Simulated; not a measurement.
Valence configurations of the polonium ion Po3+. Method: Dirac Kohn-Sham, PBE, spin-unpolarised, spherical densities, finite nucleus; open shells fill j = l - 1/2 first; Fermi nuclear charge, rms radius 5.5628 fm; computed with a radial shooting solver on a logarithmic mesh with Libxc functionals. Energies are relative to [Hg] 6p1; eigenvalues in eV.

[Hg] 6p1: E (eV) 0.000; e(4f5/2) -204.57; e(4f7/2) -198.59; e(5d3/2) -63.578; e(5d5/2) -60.093; e(6p1/2) -32.351
[Xe] 4f14 5d9 6s2 6p2: E (eV) 29.085; e(4f5/2) -210.88; e(4f7/2) -204.90; e(5d3/2) -68.183; e(5d5/2) -64.566; e(6p1/2) -34.136
[Xe] 4f14 5d10 6s1 6p2: E (eV) 10.888; e(4f5/2) -205.77; e(4f7/2) -199.79; e(5d3/2) -64.649; e(5d5/2) -61.147; e(6p1/2) -32.941
[Xe] 4f14 5d8 6s2 6p3: E (eV) 65.098; e(4f5/2) -218.05; e(4f7/2) -212.06; e(5d3/2) -73.481; e(5d5/2) -69.723; e(6p1/2) -36.296
[Xe] 4f13 5d8 6s2 6p4: E (eV) 255.10; e(4f5/2) -240.30; e(4f7/2) -234.15; e(5d3/2) -81.359; e(5d5/2) -77.263; e(6p1/2) -38.744
[Xe] 4f13 5d10 6s2 6p2: E (eV) 175.61; e(4f5/2) -225.68; e(4f7/2) -219.54; e(5d3/2) -70.588; e(5d5/2) -66.774; e(6p1/2) -34.460
[Xe] 4f12 5d10 6s1 6p4: E (eV) 391.38; e(4f5/2) -250.14; e(4f7/2) -243.83; e(5d3/2) -80.290; e(5d5/2) -76.115; e(6p1/2) -37.950
[Xe] 4f11.5 5d10 6s1.5 6p4: E (eV) 490.54; e(4f5/2) -260.63; e(4f7/2) -254.24; e(5d3/2) -83.444; e(5d5/2) -79.110; e(6p1/2) -38.699
[Xe] 4f14 5d10 6p3: E (eV) 25.638; e(4f5/2) -207.75; e(4f7/2) -201.77; e(5d3/2) -66.447; e(5d5/2) -62.920; e(6p1/2) -33.966
[Xe] 4f14 5d9 6s1.5 6p2.5: E (eV) 36.725; e(4f5/2) -211.87; e(4f7/2) -205.89; e(5d3/2) -69.076; e(5d5/2) -65.447; e(6p1/2) -34.643

NIST lists [Hg] 6p1 as the ground configuration; this level of theory agrees among the configurations tried. The energies are those of spherical spin-averaged densities, not of single terms.

Time and hardware: 10 timed runs behind this took 0.18 to 0.19 s of wall time each (median 0.18 s), on one thread (processor not recorded).
